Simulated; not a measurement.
Reactions of C₄H₈Ge (`C#[C][GeH]([CH3])[CH3]`).

Computed with an electronic-structure code on PBE0-D4/def2-TZVP structures; ΔE is electronic, products minus reactants. CCSD(T)/CBS is the MP2 limit (def2-TZVPP, def2-QZVPP) plus CCSD(T) − MP2 in def2-TZVPP, frozen cores. This one scheme is used for every species. Functionals use def2-TZVPP. B3LYP here is the variant with VWN-RPA as its local correlation; programs differ in this. def2 core potentials past Kr. For Ga, Ge, Sn outer-core shells are correlated without core-valence functions, which leaves a few kJ/mol of doubt a bond. Scalar relativity is left out up to krypton. Each species was taken in one conformer, which may not be the lowest.

```
                                                                                 reaction  CCSD(T)/CBS(def2) (kcal/mol)
        `C#[C][GeH]([CH3])[CH3]` + `[CH3][GaH2]` → `C#[C][GaH][CH3]` + `[CH3][GeH2][CH3]`                          -5.7
`C#[C][GeH]([CH3])[CH3]` + `[CH3][SnH2][F]` → `C#[C][SnH]([CH3])[F]` + `[CH3][GeH2][CH3]`                           0.3
                              `C#[C][GeH]([CH3])[CH3]` + H₂S → CH₃SH + `C#[C][GeH2][CH3]`                             ?
                 `C#[C][GeH]([CH3])[CH3]` + `CC=C(C)C` → `CCC=C(C)C` + `C#[C][GeH2][CH3]`                           8.6
                        `C#[C][GeH]([CH3])[CH3]` + CH₄ → `[CH3][GeH]([CH3])[CH3]` + `C#C`                          10.3
```

(1) Fill in the missing values. (Estimate.)

Largest T1 diagnostic: 0.013, for `C#[C][SnH]([CH3])[F]`.

Results:

(1) The calculation gave: `C#[C][GeH]([CH3])[CH3]` + H₂S → CH₃SH + `C#[C][GeH2][CH3]`: +11.9 kcal/mol.

Wall times of runs on species here (3 to 18 atoms): PBE0-D4/def2-TZVPP single point (14 runs), 0.25 to 9 s each on 2 to 4 threads, plus one NVIDIA H100 GPU for 2 of the runs; PBE0-D4/def2-TZVP vibrational analysis (12 runs), 1.7 s to 4.2 min each on 2 to 4 threads. They ran on various AMD EPYC, Arm Neoverse and Intel Xeon processors (where recorded). Some hosts and some GPUs were shared, and the program was a development build.
